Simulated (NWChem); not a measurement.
```tsv
	SMILES	formula	geometry optimised at
A	F[SiH](F)O	SiH2OF2	PBE0/def2-SVP
B	C[NH][AlH][Cl]	CH5AlClN	PBE-D3(BJ)/def2-SVP
C	C[CH](C)[Mg][F]	C3H7FMg	B3LYP/6-31G* (spherical d)
D	N[SiH2][Si@H](F)Cl	Si2NH5ClF	B3LYP/6-31G* (spherical d)
```

Rank by static isotropic polarisability, lowest first, as NWChem gives it at LC-BLYP (range parameter 0.33 per bohr)/6-31+G*. Flexible species stand in one conformer each, which need not be the lowest.

A (26.3 bohr³), B (55.5 bohr³), C (59.0 bohr³), D (70.7 bohr³)
